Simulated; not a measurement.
A set of 12 reactions (ligand exchange), with CCSD(T)/CBS values in kJ/mol:

```tsv
reaction	ΔE
`[AlH2][S][AlH][SiH3]` + `[SiH3][NH][GeH3]` → `[SiH3][N]([SiH3])[GeH3]` + `[AlH2][S][AlH2]`	-46.8
`O[BH][AlH2]` + `C/C=C/N` → `C/C=C\[NH][AlH2]` + `BO`	-149.0
`[SiH3][SnH2][SH]` + `CCBO` → `CCBO[SiH3]` + `[SH][SnH3]`	-51.5
`F[SiH]([SeH])O[SiH3]` + `ClB[SeH]` → `[SiH3][Se]BCl` + `O[SiH](F)[SeH]`	42.6
`[F][Ga]([Cl])[GeH3]` + `[SiH3][SiH2]S` → `[SiH3][SiH2][S][GeH3]` + `[F][GaH][Cl]`	-3.4
`C=CC[SiH2]F` + `CO[SiH](F)S` → `CO[SiH](F)S[SiH2]F` + `C=CC`	-70.0
`[F][InH][SH]` + HI → `[F][InH][I]` + H₂S	-54.1
`[F][GaH][SH]` + `CC(C)N` → `CC(C)[NH][GaH][F]` + H₂S	41.7
`[NH2][Hf]([NH2])([OH])[F]` + HCl → `[NH2][Hf]([NH2])([OH])[Cl]` + H–F	4.1
`[SiH3][SnH2][SH]` + `CC(=N)O` → `C/C(O)=N\[SiH3]` + `[SH][SnH3]`	-10.9
`C#CB[SiH2][SeH]` + CH₃OH → `CO[SiH2][SeH]` + `BC#C`	-99.2
`[Cl][In]([Cl])[I]` + `[SiH3]N[SiH3]` → `[SiH3][N]([SiH3])[In]([Cl])[Cl]` + HI	109.8
```

Computed with an electronic-structure code on PBE0-D4/def2-TZVP structures; ΔE is electronic, products minus reactants. CCSD(T)/CBS is the MP2 limit (def2-TZVPP, def2-QZVPP) plus CCSD(T) − MP2 in def2-TZVPP, frozen cores. This one scheme is used for every species. Double bonds are as drawn, so ΔE can hold a change between cis and trans. Functionals use def2-TZVPP. B3LYP here is the variant with VWN-RPA as its local correlation; programs differ in this. Elements past krypton have def2 core potentials. For Ga, Ge, Hf, I, In, Se, Sn outer-core shells are correlated without core-valence functions, which leaves a few kJ/mol of doubt a bond. Scalar relativity is left out up to krypton. Each species was taken in one conformer, which may not be the lowest. Close contacts that the SMILES don't draw, and that count in the energies: H···Al 2.01 Å in `[AlH2][S][AlH][SiH3]`; Se···B 2.28 Å in `C#CB[SiH2][SeH]`.

Q: Give the mean, mean absolute and largest difference (level minus CCSD(T)/CBS, kJ/mol) for: B3LYP-D4, ωB97X-V, ωB97M-V, B2PLYP, PBE, r2SCAN, PBE0, B3LYP, HF/def2-TZVPP, CCSD/def2-TZVPP, CCSD(T)/def2-TZVPP, MP2/def2-QZVPP, HF/CBS(def2), CCSD/CBS(def2). (Best estimate.)

A: Computed: 
| level | mean | mean absolute | largest |
| --- | --- | --- | --- |
| B3LYP-D4 | 1.4 | 4.2 | 9.0 |
| ωB97X-V | 1.7 | 4.5 | 11.0 |
| ωB97M-V | 1.0 | 3.6 | 8.1 |
| B2PLYP | 0.7 | 5.8 | 10.4 |
| PBE | 12.4 | 15.1 | 32.7 |
| r2SCAN | 4.7 | 6.1 | 14.9 |
| PBE0 | 9.3 | 11.1 | 23.9 |
| B3LYP | 4.5 | 8.1 | 20.4 |
| HF/def2-TZVPP | -6.8 | 19.9 | -72.0 |
| CCSD/def2-TZVPP | -0.3 | 4.3 | -8.6 |
| CCSD(T)/def2-TZVPP | 0.1 | 3.0 | 7.2 |
| MP2/def2-QZVPP | -3.5 | 4.4 | -12.4 |
| HF/CBS(def2) | -7.5 | 20.8 | -74.6 |
| CCSD/CBS(def2) | -0.4 | 3.0 | -10.9 |

The largest T1 diagnostic in the set is 0.016, for `[F][InH][SH]` (customary mark 0.02).

CCSD(T)/CBS is a level of theory with its own doubt, and the functionals carry their triple-zeta basis error, so these figures describe this set and don't rank the functionals.

Wall-clock times of runs on species here (2 to 15 atoms): PBE0-D4/def2-TZVPP single point (44 runs), 0.15 to 12 s each on 2 to 4 threads, plus one NVIDIA H100 GPU for 3 of the runs; wB97X-V/def2-TZVPP single point (44 runs), 0.4 to 34 s each on 2 to 4 threads, plus one NVIDIA H100 GPU for 3 of the runs; MP2/def2-QZVPP single point (35 runs), 2.4 s to 19 min each on 2 to 4 threads, plus one NVIDIA H100 GPU for 4 of the runs; PBE0-D4/def2-TZVP vibrational analysis (37 runs), 1.2 s to 5.4 min each on 2 to 4 threads, plus one NVIDIA H100 GPU for 2 of the runs. They ran on various AMD EPYC, Arm Neoverse and Intel Xeon processors (where recorded). Some hosts and some GPUs were shared, so the times are rough. The program was a development build.
